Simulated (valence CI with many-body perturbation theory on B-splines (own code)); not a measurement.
The numbers below are computed, except where a source is named.
## Ir37+: what the settings do

Level of theory: configuration interaction combined with many-body perturbation theory (CI+MBPT): four valence electrons over a frozen Dirac-Fock core [Kr], radial functions for each j: 6 s, 6 p, 5 d, 5 f, 1 g, with the one-electron correlation potential Σ1 (screened to all orders), the two-electron term Σ2, the three-electron term Σ3, Breit, model QED; selected single and double excitations, second order for the rest, scaled by the run's own slope (own B-spline code, finite nucleus).

No measured spectrum was set against this ion. As an estimate, large intervals hold to a few tenths of a per cent, small ones and those within an open d or f shell to about a per cent. Only levels of the ground parity were solved; by the run's estimate the other parity begins above the list, which can be wrong where configurations are misplaced.

The reference run has the lowest level (4d3/2^4) J=0 and an ionisation energy of 1684.96 eV. Its largest variational space holds 8688 state functions.

Levels are named by their leading jj configuration (3d3/2^4 stands for four electrons in 3d with j = 3/2), which in mixed levels can hold well under half, so a name can repeat and another be missing. Letters in brackets count levels of one name in rising energy.

Changed runs:
A. factor on the speed of light 1 → 10; QED terms on → off
B. scale of Σ1 1 → 0; scale of Σ2 1 → 0; three-electron term on → off
C. QED terms on → off; core polarisation of operators on → off
D. start configuration 4d4 → 4d5 (bad on purpose)

Excitation energies of the reference run in cm⁻¹, and shifts in cm⁻¹:

```csv
Level,Reference,B,C
(4d3/2^3 4d5/2) J=1,150118,-1878,-476
(4d3/2^3 4d5/2) J=4,192701,+2036,-476
(4d3/2^3 4d5/2) J=2,196524,+347,-511
(4d3/2^3 4d5/2) J=3,208265,+1937,-499
(4d3/2^2 4d5/2^2) J=0 [a],330590,-2841,-944
(4d3/2^2 4d5/2^2) J=2 [a],334573,-1518,-915
(4d3/2^2 4d5/2^2) J=4 [a],341631,-683,-954
(4d3/2^2 4d5/2^2) J=3 [a],345763,-52,-948
(4d3/2^2 4d5/2^2) J=5,362017,+2154,-946
(4d3/2^2 4d5/2^2) J=1,373440,-271,-959
(4d3/2^2 4d5/2^2) J=6,374070,+3289,-949
(4d3/2^2 4d5/2^2) J=3 [b],386813,+2506,-938
Ionisation energy (eV),1684.96,-5.22,-0.11
```

Run A ends with another lowest level, (4d3/2^2 4d5/2^2) J=0, and an ionisation energy of 1674.58 eV.

Run D: It gave no result: the electrons of core and valence do not add up to the charge. The program said: "core and valence hold 41 electrons, the ion has 40".

Timing: 4 of the runs behind this needed 36 to 39 s of wall time each, on one thread of Arm Neoverse V1. The hosts were shared, so the times are rough.
